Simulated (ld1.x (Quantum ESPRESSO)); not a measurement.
neodymium (Nd): ultrasoft pseudisation with LDA (PZ), scalar-relativistic reference atom.

ld1.x (Quantum ESPRESSO) 7.5 input, shortened:

```
&input
   title='Nd', zed=60., rel=1, dft='PZ', iswitch=3,
   config='[Xe] 4f4 5d0 6s2 6p0'
 /
 &inputp
   pseudotype=3, tm=.true., lloc=-2, rcloc=4.05,
   nlcc=.true., new_core_ps=.true., rcore=0.75
 /
8
6S  1  0   2.00   0.00  2.50  3.05  0.0
6S  1  0   0.00   1.35  2.50  3.05  0.0
6P  2  1   0.00   0.00  3.85  4.75  0.0
6P  2  1   0.00   0.35  3.85  4.75  0.0
5D  3  2   0.00   0.00  2.40  3.00  0.0
5D  3  2   0.00   2.90  2.40  3.00  0.0
4F  4  3   4.00   0.00  1.35  1.60  0.0
4F  4  3   0.00   2.15  1.35  1.60  0.0
 &test
   configts(1)='4f4 5d0 6s2 6p0'
 /
```

All-electron outer shells of the reference configuration (LDA (PZ), scalar-relativistic, ld1.x):

| shell | level (eV) | outermost node (bohr) | outermost maximum (bohr) |
| --- | --- | --- | --- |
| 5s | -40.57 | 0.72 | 1.32 |
| 5p | -22.16 | 0.77 | 1.50 |
| 6s | -3.64 | 1.77 | 3.74 |
| 5d | -2.06 | 0.88 | 2.27 |
| 4f | -1.94 | – | 0.67 |
| 6p | -1.28 | 2.13 | 5.04 |

Question: Does this generation succeed?

Answer: No. ld1.x (Quantum ESPRESSO) 7.5 stopped with "run_pseudo: Errors in PS-KS equation": the pseudo-atom solver did not find the valence states with the expected number of nodes, which is the usual sign of a ghost state. Before that it printed "Warning: n=1, l=0 expected 0 nodes, found 1".

Cost: the calculation behind this lasted 1 s of wall time on one thread (processor not recorded).
